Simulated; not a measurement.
Species: Cf. Configuration: [Rn] 5f10 7s2. All-electron calculation, scalar-relativistic Kohn-Sham, PBE, spin-unpolarised, spherical densities, finite nucleus; Fermi nuclear charge, rms radius 5.84 fm (estimated from 0.836 A^(1/3) + 0.57 fm). Program: a radial shooting solver on a logarithmic mesh with Libxc functionals.

Local quantities along the radius. ELF = 1/(1 + alpha^2) is the electron localisation function; alpha = (tau - tau_W)/tau_unif compares the Pauli kinetic energy density with that of the uniform gas; 4 pi r^2 rho is in e/bohr. tau is taken from the large components.

r (bohr)    ELF    alpha  4 pi r^2 rho
0.001349  0.999  0.02411         44.03
0.001858  0.999  0.03084         62.30
0.002559  0.998  0.04221         84.73
0.003524  0.996  0.06308         109.3
0.004892  0.989   0.1070         131.6
0.006736  0.960   0.2054         143.9
0.009277  0.833   0.4483         141.6
0.01278   0.513   0.9747         129.8
0.01759   0.335    1.408         127.9
0.02442   0.510   0.9795         155.2
0.03363   0.732   0.6048         191.4
0.04632   0.664   0.7115         187.5
0.06379   0.367    1.314         157.0
0.08855   0.528   0.9459         175.7
0.1219    0.694   0.6639         184.9
0.1679    0.355    1.347         129.2
0.2313    0.543   0.9175         134.7
0.3185    0.692   0.6669         123.0
0.4421    0.311    1.489         58.89
0.6088    0.579   0.8526         48.17
0.8384    0.544   0.9146         34.53
1.155     0.435    1.141         19.07
1.603     0.514   0.9718         9.959
2.207     0.296    1.542         3.636
3.04      0.146    2.418         1.237
4.186     0.504   0.9911        0.5817
5.765     0.869   0.3882        0.1927
8.003     0.870   0.3872       0.02737
11.02     0.447    1.112      0.001366

On this mesh the ELF has minima near r = 0.018, 0.064, 0.20, 0.44, 1.2, 3.0 bohr, which separate the shells, and maxima near 0.039 (0.74), 0.12 (0.69), 0.27 (0.70), 0.71 (0.63), 1.6 (0.51), 6.8 (0.90).

Run time: the calculation behind this took 0.21 s of wall time on one thread (processor not recorded).
